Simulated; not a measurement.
Charge is removed step by step from the 6s1/2 level of Lr+, starting from [Rn] 5f14 7s2. All-electron calculation, Dirac Kohn-Sham, PBEsol, spin-unpolarised, spherical densities, finite nucleus; Fermi nuclear charge, rms radius 5.95 fm (estimated from 0.836 A^(1/3) + 0.57 fm). Program: a radial shooting solver on a logarithmic mesh with Libxc functionals.

| removed (e) | E - E(0) (eV) | eigenvalue (eV) | E minus straight line (eV) |
|---|---|---|---|
| 0 | 0.000 | -78.213 | 0.000 |
| 0.125 | 9.884 | -79.940 | -0.777 |
| 0.25 | 19.986 | -81.687 | -1.337 |
| 0.375 | 30.307 | -83.455 | -1.677 |
| 0.5 | 40.850 | -85.242 | -1.795 |
| 0.625 | 51.618 | -87.047 | -1.688 |
| 0.75 | 62.613 | -88.869 | -1.355 |
| 0.875 | 73.836 | -90.707 | -0.793 |
| 1 | 85.290 | -92.562 | 0.000 |

Removing the whole electron costs 85.290 eV by Delta-SCF, against 78.213 eV from minus the eigenvalue at the starting occupation. Slater's transition state (half an electron removed) gives 85.242 eV. Integrating minus the eigenvalue over the occupation (Janak's theorem) gives 85.290 eV. The mean slope of the eigenvalue, de/dn, is 14.3 eV per electron.

Cost: 9 timed runs behind this needed 0.19 s of wall time each, on one thread (processor not recorded).
